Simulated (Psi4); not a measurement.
HI2In (SMILES [I][InH][I]), singlet, geometry from GFN2-xTB (such geometries of metal compounds can be far from the true shape) (core potentials on I, In).

Psi4 was given this input:
```
memory 2 GB

molecule mol {
0 1
In   -0.588346   -0.671145    0.172426
H    -1.692611   -1.930816    0.496051
I     1.906916   -0.771058    1.160099
I    -1.331037    1.427981   -1.328871
}

set {
  basis def2-svpd
  reference rks
}

energy('r2scan')
print_variables()
```

### Question
What does this run give for the number of basis functions, nuclear repulsion energy?

### Answer

```json
{
  "number_of_basis_functions": "110",
  "nuclear_repulsion_energy": "291.6114 Eh"
}
```

### Question
Roughly what does it cost on one core?

### Answer
about 14 core-seconds (a rough figure).
